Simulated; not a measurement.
Reactions of C$_{2}$H$_{3}$ClFNSi (`C[Si](F)(Cl)C#N`).

Gas-phase electronic energies from the program, PBE0-D4/def2-TZVP geometries. CCSD(T)/CBS is the MP2 limit (def2-TZVPP, def2-QZVPP) plus CCSD(T) − MP2 in def2-TZVPP, frozen cores. This one scheme is used for every species. Functionals use def2-TZVPP. Elements past krypton have def2 core potentials. For Ga, Y outer-core shells are correlated without core-valence functions, which leaves a few kJ/mol of doubt a bond. Scalar relativity is left out up to krypton. One conformer a species, not always the lowest.

| reaction | r2SCAN-D4 (kcal/mol) | B2PLYP (kcal/mol) | ωB97M-V (kcal/mol) | CCSD(T)/CBS(def2) (kcal/mol) |
| --- | --- | --- | --- | --- |
| `C[Si](F)(Cl)C#N` + H₂S → `C[Si](F)(S)Cl` + `C#N` | -6.8 | -5.5 | -6.5 | -6.6 |
| `C[Si](F)(Cl)C#N` + `C[SiH2]S[SiH2]Cl` → `C[SiH](F)C#N` + `C[SiH](Cl)S[SiH2]Cl` | -0.8 | -1.2 | -1.2 | -1.5 |
| `C[Si](F)(Cl)C#N` + `[CH3][Y]([F])[F]` → `N#C[Si](F)(F)Cl` + `[CH3][Y]([CH3])[F]` | 31.7 | 31.6 | 32.2 | 31.2 |
| `C[Si](F)(Cl)C#N` + `O=C=[N][GaH][Cl]` → `C[Si](F)(Cl)N=C=O` + `N#[C][GaH][Cl]` | -5.8 | -5.8 | -6.6 | -5.8 |
| `C[Si](F)(Cl)C#N` + `F[SiH]([SiH3])S` → `CS[SiH](F)[SiH3]` + `N#C[SiH](F)Cl` | 19.1 | 17.9 | 19.0 | 18.1 |
| `C[Si](F)(Cl)C#N` + `C[N](C)[Ga]([OH])[F]` → `C[Si](F)(F)C#N` + `C[N](C)[Ga]([OH])[Cl]` | -20.2 | -20.3 | -20.2 | -21.0 |
| `C[Si](F)(Cl)C#N` + `O[SiH]1CS1` → `C[Si](O)(F)Cl` + `N#C[SiH]1CS1` | -4.3 | -3.9 | -3.8 | -3.9 |
| `C[Si](F)(Cl)C#N` + `CCO` → `CCOC#N` + `C[SiH](F)Cl` | 21.1 | 22.9 | 23.5 | 25.2 |

Largest T1 diagnostic: 0.015, for `O=C=[N][GaH][Cl]`.

Wall times of runs on species here (3 to 13 atoms): PBE0-D4/def2-TZVPP single point (25 runs), 0.25 to 8 s each on 2 to 4 threads, plus one NVIDIA H100 GPU for 4 of the runs; PBE0-D4/def2-TZVP vibrational analysis (20 runs), 2.9 s to 3.5 min each on 2 to 4 threads, plus one NVIDIA H100 GPU for 2 of the runs. They ran on various AMD EPYC, Arm Neoverse and Intel Xeon processors (where recorded). Some hosts and some GPUs were shared with other jobs. The program was a development build.
